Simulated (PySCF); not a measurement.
Ni(AsH3)2(CO)2, C2H6As2NiO2 (singlet state).
Bonds: Ni1–As2, Ni1–As6, Ni1–C10, Ni1–C12, C10–O11, C12–O13. Hydrogens: H3, H4, H5 on As2; H7, H8, H9 on As6.

Method used: PBE0-D3(BJ)/def2-SVP geometry optimisation, gas phase in PySCF 2.14.0.

Problem. How far are the bound atoms from Ni1?

Solution. 4 atoms: C10 1.767 Å, C12 1.767 Å, As6 2.286 Å, As2 2.290 Å. The nearest atom not counted as bound is O11, at 2.91 Å (others tie with it).

Problem. List the angles at Ni1.

Solution. 
```csv
angle,degrees,distance of the outer atoms (Å)
C10–Ni1–C12,115.9,3.00
As2–Ni1–C10,109.7,3.33
As2–Ni1–C12,109.3,3.32
As6–Ni1–C10,108.9,3.31
As6–Ni1–C12,108.0,3.29
As2–Ni1–As6,104.4,3.61
```

Problem. What is the shape at Ni1?

Solution. Distorted tetrahedral: angles from 104.4° to 115.9°; τ4 = (360° − α − β)/141° = 0.95 with α and β the two widest (0 for a square, 1 for a tetrahedron).

Problem. What are the other bond lengths?

Solution. As2–H3 and 5 like bonds 1.520 Å; C10–O11, C12–O13 1.146 Å.

Problem. Give some angles away from the centre.

Solution. Ni1–C10–O11 177.2°.

Problem. What are the rotational constants (commonest isotopes, rigid rotor)?

Solution. A = 858.1, B = 650.0, C = 583.0 MHz: an asymmetric top.

Point group: near C2v, missed by 0.12 Å at most; the miss may be what the optimiser left on a soft mode. Charge 0, singlet. Stationary, but not proved a minimum.

On AMD EPYC 9B45, one thread, on a shared host, this took 2.4 min wall and 1.0 GiB of memory at its peak. This is the geometry optimisation.
